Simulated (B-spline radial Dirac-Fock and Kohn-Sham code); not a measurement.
**Satellites and hypersatellites of the K lines of Pu⁴⁺**

System: plutonium as Pu⁴⁺, [Rn] 5f4.

Input file task.json (cfg lists n, l and occupation; rrms is the nuclear radius in fm):

```json
{"items": [{
  "Z": 94,
  "q": 4,
  "cfg": [[1, 0, 2], [2, 0, 2], [2, 1, 6], [3, 0, 2], [3, 1, 6], [3, 2, 10], [4, 0, 2], [4, 1, 6], [4, 2, 10], [4, 3, 14], [5, 0, 2], [5, 1, 6], [5, 2, 10], [5, 3, 4], [6, 0, 2], [6, 1, 6]],
  "A": 244,
  "rrms": 5.8948,
  "do": ["binding", "quiet", "double"]
}]}
```

Launch: `python xray_run.py task.json out`

These are calculated numbers from an atomic code on a B-spline grid; the model is Dirac-Fock (average of configuration) total-energy differences with a finite nucleus, the Breit interaction including its frequency dependence, and self-energy and vacuum-polarisation corrections. Each two-hole energy is an average over J within one jj subconfiguration, not an observable level; in light atoms, where LS coupling holds, the j-resolved values are not observed lines, and for a K spectator the Kα1 hypersatellite is nearly forbidden. Correlation energy is missing from these numbers.

Lines without a spectator: Kα2 (K-L2) 99514.2 eV, Kα1 (K-L3) 103724.4 eV, Kβ3 (K-M2) 116222.4 eV, Kβ1 (K-M3) 117206.3 eV. Shifts in eV with one spectator hole (a dash: not computed, or left out as unreliable):

```csv
spectator hole,Kα2,Kα1,Kβ3,Kβ1
K (1s),+1457.1,+1649.4,+1912.0,+1958.4
L2 (2p1/2),+208.4,+305.6,–,+520.8
L3 (2p3/2),+113.3,+140.8,+315.6,–
M2 (3p1/2),–,+53.0,+88.7,+106.6
M3 (3p3/2),+19.42,–,+60.2,+63.9
M4 (3d3/2),+5.40,+3.19,–,–
M5 (3d5/2),-1.07,+4.87,–,–
```
